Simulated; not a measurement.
System: HGeOCl, charge 0, singlet. HGeOCl (SMILES [OH][Ge][Cl]).
B3LYP-D3(BJ)/def2-TZVP minimum from the program:
```
O
H 1 0.9654
Ge 1 1.7960 2 113.13
Cl 3 2.2059 1 96.34 2 180.00
```

Total energies in def2-TZVPP, 18 correlated electrons, 20 frozen orbitals. Radicals and triplets start from unrestricted determinants; spin-orbit coupling is neglected. Correlated methods leave the cores frozen (noble-gas shells, and filled d and f shells in the p block). No relativity.

| method | program | energy (Eh) | minus CCSDT(Q) (mEh) |
|---|---|---|---|
| HF | unnamed code | -2610.43020 | 575.10 |
| MP2 | unnamed code | -2610.95697 | 48.34 |
| CCSD | unnamed code | -2610.97983 | 25.47 |
| CCSD(T) | unnamed code | -2611.00309 | 2.22 |
| CCSDT(Q) | unnamed code | -2611.00530 | 0.00 |

Rough core times of the program's runs on a shared machine: CCSD(T) under 20 s, CCSDT(Q) 50 min.
